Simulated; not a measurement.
The numbers below are computed, except where a source is named.
Effect of the nuclear size on the rutherfordium ion Rf+, [Rn] 5f14 6d1 7s2. Level of theory: Dirac Kohn-Sham, BLYP, spin-unpolarised, spherical densities, finite nucleus; open shells fill j = l - 1/2 first; Fermi nuclear charge, rms radius 5.95 fm (a radial shooting solver on a logarithmic mesh with Libxc functionals). The rms radius is varied about that value; shifts are against it.

rms radius (fm)  total energy shift (eV)  density at nucleus (e/bohr^3)  1s1/2 shift (meV)  2s1/2 shift (meV)  6s1/2 shift (meV)  6p1/2 shift (meV)  7s1/2 shift (meV)  6d3/2 shift (meV)  7p1/2 (empty) shift (meV)
5.2745                              -257                      1.886e+07             -95100             -18400              -68.4              -2.38              -5.88               4.18                       1.23
5.721                              -88.8                      1.773e+07             -32900              -6350              -23.6             -0.826              -2.03               1.44                      0.424
5.9532                                 0                      1.719e+07              0.000              0.000              0.000              0.000              0.000              0.000                      0.000
6.4533                               194                      1.617e+07              71800              13900               51.6               1.83               4.43              -3.15                     -0.924
7.3701                               559                       1.46e+07             207000              39900                148               5.33               12.7              -9.08                      -2.65

Slopes of the eigenvalues against <r^2> in GHz/fm^2, as finite differences over the two radii next to the reference (eigenvalue slopes, not the field-shift constants of lines): 1s1/2 2840000, 2s1/2 548000, 6s1/2 2040, 6p1/2 71.9, 7s1/2 175, 6d3/2 -125, 7p1/2 (empty) -36.6.

Run times: 5 timed runs behind this took 0.21 to 0.22 s of wall time each (median 0.21 s), on one thread (processor not recorded).
